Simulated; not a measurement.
Values are calculated unless marked as measured or tabulated.
At45+, configuration [Kr] 4d4.

Level of theory: scalar-relativistic Kohn-Sham, LB94 model potential, spin-polarised, spherical densities, finite nucleus; open shells are filled with parallel spins first (spin-orbit coupling, left out, can overturn this in heavy ions); Fermi nuclear charge, rms radius 5.5391 fm (a radial shooting solver on a logarithmic mesh with Libxc functionals).

Energy parts (Ry):
| part | energy |
|---|---|
| kinetic | 49557.3992 |
| electron-nucleus | -101082.9441 |
| Hartree | 9169.4838 |
(The LB94 potential has no energy functional, so no total or exchange-correlation energy is given.)

Orbitals (lengths in bohr, moments of r in powers of bohr):
| orbital | occ. | eigenvalue (Ry) | <r^2> |
|---|---|---|---|
| 1s up | 1 | -7228.473 | 0.0003244 |
| 1s down | 1 | -7228.490 | 0.0003244 |
| 2s up | 1 | -1443.882 | 0.004890 |
| 2s down | 1 | -1443.761 | 0.004889 |
| 2p up | 3 | -1253.004 | 0.004216 |
| 2p down | 3 | -1252.920 | 0.004214 |
| 3s up | 1 | -470.4720 | 0.03079 |
| 3s down | 1 | -470.3976 | 0.03082 |
| 3p up | 3 | -416.0344 | 0.03193 |
| 3p down | 3 | -415.9605 | 0.03196 |
| 3d up | 5 | -364.0992 | 0.02624 |
| 3d down | 5 | -363.8811 | 0.02628 |
| 4s up | 1 | -213.2945 | 0.1256 |
| 4s down | 1 | -212.7437 | 0.1254 |
| 4p up | 3 | -193.5115 | 0.1369 |
| 4p down | 3 | -192.9225 | 0.1367 |
| 4d up | 4 | -173.1130 | 0.1370 |
| 4d down | 0 | -172.5723 | 0.1367 |
| 5s up | 0 | -122.1041 | 0.3677 |
| 5s down | 0 | -121.7556 | 0.3688 |
| 5p up | 0 | -113.0958 | 0.4019 |
| 5p down | 0 | -112.7722 | 0.4032 |

The highest occupied level is 4d up at -2355.3 eV. For comparison, the ionisation energy in NIST's Atomic Spectra Database is 2373 eV (theoretical). In exact Kohn-Sham theory the highest level is minus the ionisation energy, but local and semilocal functionals leave it too shallow, through self-interaction and a potential that decays too fast; potentials with the right tail come closer.

Cost: the calculation behind this took 0.18 s on one thread (processor not recorded).
